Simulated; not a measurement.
C₁₀H₁₂NiP₂⁺, that is NiH2(phosphinine)2 with one electron fewer. The state is a doublet with charge 1. Geometry PBE-D4/def2-SVP, that of the neutral singlet; atoms count from 1.

```
atom    x (Å)    y (Å)    z (Å)
 Ni1   0.9839  -0.4895  -1.5249
  H2   1.5056  -0.6268  -3.0123
  H3   2.0481  -1.1445  -2.4949
  P4   1.4597  -1.2007   0.3879
  C5   0.9872  -2.6937   1.1585
  C6   1.3061  -3.0260   2.4795
  C7   2.0483  -2.1980   3.3400
  C8   2.5465  -0.9473   2.9343
  C9   2.3470  -0.4023   1.6615
 H10   0.3988  -3.4037   0.5554
 H11   0.9548  -3.9970   2.8682
 H12   2.2465  -2.5409   4.3666
 H13   3.1280  -0.3585   3.6640
 H14   2.7662   0.5905   1.4324
 P15  -0.6570   0.8101  -1.6237
 C16  -0.7127   2.5342  -1.3581
 C17  -1.8899   3.2898  -1.3792
 C18  -3.1665   2.7487  -1.6126
 C19  -3.3681   1.3794  -1.8599
 C20  -2.3400   0.4313  -1.8896
 H21   0.2452   3.0415  -1.1606
 H22  -1.8109   4.3758  -1.2012
 H23  -4.0380   3.4203  -1.6016
 H24  -4.3989   1.0308  -2.0422
 H25  -2.5901  -0.6234  -2.0874
```

Q: Estimate the Mulliken populations from the PBE0/def2-SVP orbitals of the program.

A: 
```csv
atom,charge (e),spin (α − β),d electrons
Ni1,0.10,0.95,8.56
H2,0.08,0.00,–
H3,0.08,0.00,–
P4,0.27,-0.07,–
C5,-0.19,0.05,–
C6,0.04,-0.03,–
C7,-0.04,0.05,–
C8,0.04,-0.03,–
C9,-0.19,0.05,–
H10,0.10,0.00,–
H11,0.08,0.00,–
H12,0.08,0.00,–
H13,0.08,0.00,–
H14,0.09,0.00,–
P15,0.27,-0.07,–
C16,-0.19,0.05,–
C17,0.04,-0.03,–
C18,-0.04,0.06,–
C19,0.04,-0.03,–
C20,-0.19,0.05,–
H21,0.09,0.00,–
H22,0.08,0.00,–
H23,0.08,0.00,–
H24,0.08,0.00,–
H25,0.10,0.00,–
```
Mulliken values depend strongly on the basis.

Q: Where does the spin sit?

A: Summed by element: Ni 0.95, H -0.01, P -0.13, C 0.18, of 1 unpaired in all. Largest on single atoms: Ni1 0.95, P15 -0.07, P4 -0.07.

Q: And the Mayer bond orders between heavy atoms (over 0.3)?

A: Ni1–P4 0.92 (2.10 Å); Ni1–P15 0.92 (2.10 Å); P4–C5 1.30 (1.75 Å); P4–C9 1.30 (1.75 Å); C5–C6 1.47 (1.40 Å); C6–C7 1.40 (1.41 Å); C7–C8 1.40 (1.41 Å); C8–C9 1.46 (1.40 Å); P15–C16 1.30 (1.75 Å); P15–C20 1.30 (1.75 Å); C16–C17 1.46 (1.40 Å); C17–C18 1.40 (1.41 Å); C18–C19 1.40 (1.41 Å); C19–C20 1.47 (1.40 Å).
